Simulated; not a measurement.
Reactions of CH4BFSe, SMILES `C[Se]BF`.

Calculated with an electronic-structure code (gas phase, PBE0-D4/def2-TZVP geometries, no zero-point term in ΔE). CCSD(T)/CBS is the MP2 limit (def2-TZVPP, def2-QZVPP) plus CCSD(T) − MP2 in def2-TZVPP, frozen cores. This one scheme is used for every species. def2 core potentials past Kr. For In, Se outer-core shells are correlated without core-valence functions, which leaves a few kJ/mol of doubt a bond. Scalar relativity is left out up to krypton. One conformer a species, not always the lowest.

Order these by ΔE at CCSD(T)/CBS, lowest first. (Estimate.)
A. `C[Se]BF` + `[OH][InH2]` → `FB[O][InH2]` + `C[SeH]`
B. `C[Se]BF` + H–F → fluoromethane + `FB[SeH]`
C. `C[Se]BF` + `C#N` → `C[Se]C#N` + `BF`
D. `C[Se]BF` + H₂Se → `FB[SeH]` + `C[SeH]`
E. `C[Se]BF` + `N=C=O` → `O=C=NBF` + `C[SeH]`
F. `C[Se]BF` + `OCF` → `FBOCF` + `C[SeH]`
G. `C[Se]BF` + `[F][InH][F]` → `C[Se][In]([F])[F]` + `BF`
H. `C[Se]BF` + `BCl` → `C[Se]BCl` + `BF`

A (-98.0 kJ/mol), F (-61.7 kJ/mol), E (-37.5 kJ/mol), G (-23.8 kJ/mol), H (-7.4 kJ/mol), D (+4.2 kJ/mol), B (+55.3 kJ/mol), C (+102.5 kJ/mol).

Largest T1 diagnostic: 0.018, for `N=C=O`.

Wall times of runs on species here (2 to 8 atoms): PBE0-D4/def2-TZVPP single point (19 runs), 0.15 to 5 s each; PBE0-D4/def2-TZVP vibrational analysis (19 runs), 1.2 s to 3.1 min each. They ran on 2 to 4 threads of various AMD EPYC and Arm Neoverse processors (where recorded). Some hosts were shared, so the times are rough. The program was a development build.
